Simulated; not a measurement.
Spin polarisation of the 5f13 shell in the nobelium ion No3+. Start: [Rn] 5f(up 6.5, down 6.5); electrons of 5f are moved from spin down to spin up, other shells keep equal spins. Method: non-relativistic Kohn-Sham, TPSS, spin-polarised, spherical densities, point nucleus; meta-GGA in the generalised Kohn-Sham scheme; computed with a radial shooting solver on a logarithmic mesh with Libxc functionals.

moment (Bohr magnetons)  E - E(0) (eV)  e(5f up) (eV)  e(5f down) (eV)  6p down minus up (eV)
0                                0.000        -45.807          -45.807                  0.000
0.25                            -0.011        -45.892          -45.720                  0.069
0.5                             -0.043        -45.977          -45.633                  0.138
0.75                            -0.097        -46.061          -45.544                  0.207
1                               -0.172        -46.143          -45.455                  0.276

At moment 1 the spin-polarisation energy is -0.172 eV and the 5f exchange splitting 0.688 eV, that is 0.688 eV per Bohr magneton; E = -I m^2/4 would give I = 0.688 eV.

Timing: 5 timed runs behind this took 0.41 to 0.48 s of wall time each (median 0.42 s), on one thread (processor not recorded).
